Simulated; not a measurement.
Values are calculated unless marked as measured or tabulated.
Problem. At58+, configuration [Ar] 3d9. Code: a radial shooting solver on a logarithmic mesh with Libxc functionals. Model: Dirac Kohn-Sham, relativistic LDA (MacDonald-Vosko exchange, VWN5 correlation), spin-unpolarised, spherical densities, finite nucleus; open shells fill j = l - 1/2 first; Fermi nuclear charge, rms radius 5.5391 fm. Some entries of the table are withheld. Estimate them.

orbital  occ.  eigenvalue (hartree)  <r^2> (bohr^2)  <r> (bohr)
1s1/2       2             -3622.408             (1)     0.01536
2s1/2       2             -762.3113        0.004866     0.06368
2p1/2       2             -739.5941        0.003398     0.05201
2p3/2       4             -644.7849        0.004554     0.06118
3s1/2       2             -275.4459         0.03003      0.1618
3p1/2       2             -265.5063         0.02698      0.1521
3p3/2       4             -242.7627         0.03241      0.1673
3d3/2       4             -227.1715             (2)      0.1441
3d5/2       5             -222.2385             (3)      0.1487
4s1/2       0             -138.8825          0.1121      0.3152
4p1/2       0                   (4)          0.1086      0.3090
4p3/2       0                   (5)          0.1235      0.3299

Solution. 
(1) 1s1/2 <r^2> (bohr^2): 0.0003283
(2) 3d3/2 <r^2> (bohr^2): 0.02417
(3) 3d5/2 <r^2> (bohr^2): 0.02561
(4) 4p1/2 eigenvalue (hartree): -134.5665
(5) 4p3/2 eigenvalue (hartree): -126.3612

Time and hardware: the calculation behind this took 0.05 s of wall time on one thread (processor not recorded).
